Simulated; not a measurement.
Computed with an electronic-structure code on PBE0-D4/def2-TZVP structures; ΔE is electronic, products minus reactants. CBS: MP2 limit from def2 TZ/QZ plus the TZ coupled-cluster correction, frozen cores. DFT in def2-TZVPP. HSE06 is defined as in plane-wave codes. Scalar relativity is left out up to krypton. Each species was taken in one conformer, which may not be the lowest.

Reaction (formal exchange of groups at a B–Zn bond): `C[BH][ZnH]` + `CS[SiH3]` → `CB[SiH2]SC` + `[ZnH2]`

(1) Is it downhill or uphill in electronic energy at CCSD(T)/CBS, and by how much? (Best estimate.)

(2) What do these levels give: PBE-D4, r2SCAN-D4, r2SCAN0-D4, revPBE, r2SCAN0, HSE06, BHLYP, CAM-B3LYP, MP2/def2-TZVPP, CCSD/def2-TZVPP, HF/def2-QZVPP, SCS-MP2/def2-QZVPP? (Best estimate.)

Largest T1 diagnostic among the species: 0.016.

Answers

(1) Computed: Downhill: ΔE = -2.9 kcal/mol.

(2) Computed: PBE-D4 -4.3, r2SCAN-D4 -4.2, r2SCAN0-D4 -4.3, revPBE -2.5, r2SCAN0 -3.9, HSE06 -3.5, BHLYP -2.6, CAM-B3LYP -2.6, MP2/def2-TZVPP -2.8, CCSD/def2-TZVPP -3.2, HF/def2-QZVPP -2.9, SCS-MP2/def2-QZVPP -2.3 kcal/mol.

From BLYP to BHLYP (50 % exact exchange), in def2-TZVPP and without D4, ΔE moves by −1.1 kcal/mol. The D4 term adds −1.7 kcal/mol with B3LYP and −1.0 kcal/mol with PBE0; it sums over pairs of atoms, weighted by their polarisabilities, and B3LYP, whose exchange is more repulsive, gets the larger term. Leaving LDA and LC-ωPBE aside and taking each functional with its dispersion term where it has one, the values, not all of them listed here, spread over 3.8 kcal/mol, from B97M-V to B2PLYP. LDA lies −1.5 kcal/mol from PBE without D4.

B3LYP here is the variant with VWN-RPA as its local correlation; programs differ in this.

Wall-clock times of runs on species here (3 to 14 atoms): PBE-D4/def2-TZVPP single point (4 runs), 0.85 to 4.2 s each on 2 to 4 threads; r2SCAN-D4/def2-TZVPP single point (4 runs), 1.4 to 6.5 s each on 2 to 4 threads; PBE0-D4/def2-TZVP relaxation (4 runs), 3.4 to 51 s each on 2 to 4 threads; CCSD(T)/def2-TZVPP single point (2 runs), 16 s to 7.3 min each on 4 threads. They ran on Arm Neoverse V1 or Arm Neoverse V2 (where recorded). Some hosts were shared, and the program was a development build.
